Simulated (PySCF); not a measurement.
InO, doublet, geometry from GFN2-xTB (such geometries of metal compounds can be far from the true shape) (core potentials on In); B3LYP/def2-SVP, SS(V)PE(water) run with PySCF.

The PySCF input:
```python
from pyscf import gto, scf, dft, solvent

mol = gto.M(
    atom='''
In   -0.00000000   -0.00000000   -0.25925626
O     0.00000000    0.00000000    1.58794457
''',
    basis='def2-svp',
    ecp={'In': 'def2-svp'},
    spin=1,
    verbose=4,
)

mf = dft.UKS(mol)
mf.xc = 'b3lyp'
mf = mf.PCM()
mf.with_solvent.method = 'SS(V)PE'
mf.with_solvent.eps = 78.3553
mf.kernel()
```

What the program printed (banner, timings and long lists left out):

```
PySCF version 2.14.0

[INPUT] verbose = 4
[INPUT] num. atoms = 2
[INPUT] num. electrons = 29
[INPUT] charge = 0
[INPUT] spin (= nelec alpha-beta = 2S) = 1
[INPUT] symmetry False subgroup None
[INPUT] Mole.unit = angstrom
[INPUT] Symbol           X                Y                Z      unit          X                Y                Z       unit  Magmom
[INPUT]  1 In     0.000000000000   0.000000000000  -0.259256260000 AA    0.000000000000   0.000000000000  -0.489923327479 Bohr   0.0
[INPUT]  2 O      0.000000000000   0.000000000000   1.587944570000 AA    0.000000000000   0.000000000000   3.000780338290 Bohr   0.0

nuclear repulsion = 48.1278321180486
number of shells = 16
number of NR pGTOs = 85
number of NR cGTOs = 40
basis = def2-svp
ecp = {'In': 'def2-svp'}

******** <class 'pyscf.solvent._attach_solvent.PCMUKS'> ********
method = PCMUKS
initial guess = minao
damping factor = 0
level_shift factor = 0
DIIS = <class 'pyscf.scf.diis.CDIIS'>
diis_start_cycle = 1
diis_space = 8
diis_damp = 0
SCF conv_tol = 1e-09
SCF conv_tol_grad = None
SCF max_cycles = 50
direct_scf = True
direct_scf_tol = 1e-13
number electrons alpha = 15  beta = 14
XC library pyscf.dft.libxc version 7.1.2
    S. Lehtola, C. Steigemann, M. J. T. Oliveira, and M. A. L. Marques,  SoftwareX 7, 1–5 (2018)
XC functionals = b3lyp
    P. J. Stephens, F. J. Devlin, C. F. Chabalowski, and M. J. Frisch,  J. Phys. Chem. 98, 11623 (1994)
radial grids:
    Treutler-Ahlrichs [JCP 102, 346 (1995); DOI:10.1063/1.469408] (M4) radial grids

becke partition: Becke, JCP 88, 2547 (1988); DOI:10.1063/1.454033
pruning grids: <function nwchem_prune>
grids dens level: 3
symmetrized grids: False
atomic radii adjust function: <function treutler_atomic_radii_adjust>
small_rho_cutoff = 0
******** <class 'pyscf.solvent.pcm.PCM'> (In testing) ********

WARN: PCM is an experimental feature. It is still in testing.
Features and APIs may be changed in the future.

lebedev_order = 29 (302 grids per sphere)
eps = 78.3553
frozen = False
Set gradient conv threshold to 3.16228e-05
tot grids = 35960
PCM E_diel = -0.206684704119362
Solvent Energy = -0.206684704119362
init E= -244.609292630799

PCM E_diel = -0.0367011207069766
Solvent Energy = -0.0367011207069766
cycle= 1 E= -264.857517601324  delta_E= -20.2  |g|= 1.12  |ddm|= 8.55
PCM E_diel = -0.0344150835649353
Solvent Energy = -0.0344150835649353
cycle= 2 E= -264.403252670901  delta_E= 0.454  |g|= 1.41  |ddm|= 2.96
PCM E_diel = -0.0949601778138153
Solvent Energy = -0.0949601778138153
cycle= 3 E= -264.979476195894  delta_E= -0.576  |g|= 0.867  |ddm|= 1.51
PCM E_diel = -0.0295279402775005
Solvent Energy = -0.0295279402775005
cycle= 4 E= -265.310462735621  delta_E= -0.331  |g|= 0.0851  |ddm|= 0.709
PCM E_diel = -0.0195694261288502
Solvent Energy = -0.0195694261288502
cycle= 5 E= -265.315040583794  delta_E= -0.00458  |g|= 0.0195  |ddm|= 0.145
PCM E_diel = -0.0202022048740646
Solvent Energy = -0.0202022048740646
cycle= 6 E= -265.315273385684  delta_E= -0.000233  |g|= 0.00602  |ddm|= 0.0267
PCM E_diel = -0.0200973432761356
Solvent Energy = -0.0200973432761356
cycle= 7 E= -265.315312613512  delta_E= -3.92e-05  |g|= 0.00205  |ddm|= 0.0158
PCM E_diel = -0.0201015615725375
Solvent Energy = -0.0201015615725375
cycle= 8 E= -265.315317633149  delta_E= -5.02e-06  |g|= 0.000223  |ddm|= 0.0065
PCM E_diel = -0.0200993556272022
Solvent Energy = -0.0200993556272022
cycle= 9 E= -265.315317733602  delta_E= -1e-07  |g|= 0.000125  |ddm|= 0.000988
PCM E_diel = -0.0200909230290185
Solvent Energy = -0.0200909230290185
cycle= 10 E= -265.315317743794  delta_E= -1.02e-08  |g|= 3.27e-05  |ddm|= 0.000191
PCM E_diel = -0.0200921564217109
Solvent Energy = -0.0200921564217109
cycle= 11 E= -265.315317744984  delta_E= -1.19e-09  |g|= 5.95e-06  |ddm|= 7.61e-05
PCM E_diel = -0.0200924143173712
Solvent Energy = -0.0200924143173712
cycle= 12 E= -265.315317745065  delta_E= -8.13e-11  |g|= 2.02e-06  |ddm|= 2.7e-05
PCM E_diel = -0.0200920034786865
Solvent Energy = -0.0200920034786865
Extra cycle  E= -265.315317745054  delta_E= 1.07e-11  |g|= 5.31e-06  |ddm|= 5.82e-06
converged SCF energy = -265.315317745054  <S^2> = 0.75924107  2S+1 = 2.0092198
```
